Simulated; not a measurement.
Initial-state core-level shifts of neutral radium when its valence configuration changes from [Rn] 7s2. All-electron calculation, Dirac Kohn-Sham, PBE, spin-unpolarised, spherical densities, point nucleus; open shells are shared between the two j in proportion to 2j + 1. Program: a radial shooting solver on a logarithmic mesh with Libxc functionals. Shifts are changes of the shell-averaged eigenvalues in eV (positive: less bound).

6d1 7s1: 2p +0.432; 3p +0.432; 3d +0.434; 4f +0.431
5f0.5 6d1 7s0.5: 2p -1.398; 3p -1.398; 3d -1.395; 4f -1.399
5f0.5 7s1.5: 2p -2.154; 3p -2.154; 3d -2.154; 4f -2.152
5f1 7s1: 2p -3.223; 3p -3.209; 3d -3.210; 4f -3.204
6d0.5 7s1.5: 2p +0.243; 3p +0.243; 3d +0.244; 4f +0.242
6d2: 2p +0.670; 3p +0.670; 3d +0.675; 4f +0.669
7s1.5 7p0.5: 2p -0.702; 3p -0.703; 3d -0.703; 4f -0.703
6d1.5 7s0.5: 2p +0.572; 3p +0.572; 3d +0.576; 4f +0.571

Run times: 9 timed runs behind this needed 0.21 to 0.57 s of wall time each (median 0.23 s), on one thread (processor not recorded).
